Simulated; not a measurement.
Reaction (formal exchange of groups at a C–O bond): `CC[O][In]([CH3])[Cl]` + `[AlH2][SiH3]` → `CC[SiH2][AlH2]` + `[CH3][In]([OH])[Cl]`

Computed with an electronic-structure code on PBE0-D4/def2-TZVP structures; ΔE is electronic, products minus reactants. CCSD(T)/CBS adds triple-zeta CCSD(T) − MP2 to the extrapolated MP2 energy (def2 sets, frozen cores). This one scheme is used for every species. Functionals use def2-TZVPP. B3LYP here is the variant with VWN-RPA as its local correlation; programs differ in this. def2 core potentials past Kr. For In outer-core shells are correlated without core-valence functions, which leaves a few kJ/mol of doubt a bond. Each species was taken in one conformer, which may not be the lowest.

`CC[O][In]([CH3])[Cl]`:

Cartesian coordinates in Å:
```
C 1.177 2.076 -0.027
C 0.444 1.386 1.104
O 0.437 -0.014 0.956
In -0.809 -0.959 -0.245
C -0.823 -3.035 -0.680
Cl -2.379 0.550 -1.117
H 2.192 1.684 -0.119
H 1.236 3.154 0.147
H 0.655 1.921 -0.977
H -0.575 1.791 1.178
H 0.944 1.605 2.056
H -0.731 -3.172 -1.757
H 0.004 -3.526 -0.170
H -1.770 -3.460 -0.348
```

`[AlH2][SiH3]`:

Z-matrix (Å, degrees):
```
Si
Al 1 2.457
H 1 1.490 2 113.4
H 1 1.492 2 110.7 3 -121.0
H 1 1.492 2 110.6 3 120.9
H 2 1.589 1 121.5 3 0.3
H 2 1.589 1 119.5 3 -179.7
```

`CC[SiH2][AlH2]`:

Z-matrix (Å, degrees):
```
C
C 1 1.525
H 1 1.094 2 111.4
H 1 1.093 2 111.7 3 120.0
H 1 1.094 2 111.4 3 -119.9
Si 2 1.889 1 113.0 3 61.1
H 2 1.095 1 110.3 3 -60.4
H 2 1.095 1 110.4 3 -177.5
Al 6 2.459 2 113.7 1 -58.7
H 6 1.497 2 108.7 1 62.9
H 6 1.496 2 109.8 1 178.3
H 9 1.591 6 121.0 2 176.0
H 9 1.593 6 121.2 2 -4.3
```

`[CH3][In]([OH])[Cl]`:

Z-matrix (Å, degrees):
```
C
In 1 2.131
H 1 1.090 2 109.7
H 1 1.088 2 109.0 3 120.5
H 1 1.090 2 109.3 3 -119.6
O 2 1.978 1 129.7 3 52.8
Cl 2 2.327 1 122.2 3 -127.3
H 6 0.960 2 113.3 1 -0.0
```

Problem. Is it downhill or uphill in electronic energy at CCSD(T)/CBS, and by how much? (Estimate.)

Solution. The program gave: Downhill: ΔE = -62.0 kJ/mol.

Problem. What do these levels give: PBE-D4, r2SCAN-D4, B3LYP-D4, ωB97M-V, B2PLYP, PBE, B3LYP, MP2/def2-TZVPP, CCSD/def2-TZVPP, SCS-MP2/def2-QZVPP, HF/CBS(def2), CCSD/CBS(def2)? (An estimate is asked.)

Solution. The program gave: PBE-D4 -60.0, r2SCAN-D4 -59.2, B3LYP-D4 -55.4, ωB97M-V -61.5, B2PLYP -58.4, PBE -60.2, B3LYP -55.6, MP2/def2-TZVPP -66.0, CCSD/def2-TZVPP -58.2, SCS-MP2/def2-QZVPP -62.9, HF/CBS(def2) -50.2, CCSD/CBS(def2) -62.0 kJ/mol.

Largest T1 diagnostic among the species: 0.014.

In def2-TZVPP, CCSD(T) changes the Hartree–Fock value by −8.3 kJ/mol (the triples alone add −0.1 kJ/mol) and MP2 changes it by −16.0 kJ/mol.

Wall-clock times of runs on species here (7 to 14 atoms): PBE0-D4/def2-TZVPP single point (4 runs), 1 to 3.4 s each on 2 to 4 threads, plus one NVIDIA H100 GPU for one of the runs; B3LYP-D4/def2-TZVPP single point (4 runs), 1.4 to 5.5 s each on 2 to 4 threads, plus one NVIDIA H100 GPU for one of the runs; wB97M-V/def2-TZVPP single point (4 runs), 3.2 to 13 s each on 2 to 4 threads, plus one NVIDIA H100 GPU for one of the runs; PBE0-D4/def2-TZVP vibrational analysis (2 runs), 39 to 44 s each on 2 to 4 threads. They ran on various AMD EPYC and Arm Neoverse processors (where recorded). Some hosts and some GPUs were shared, so the times are rough. The program was a development build.
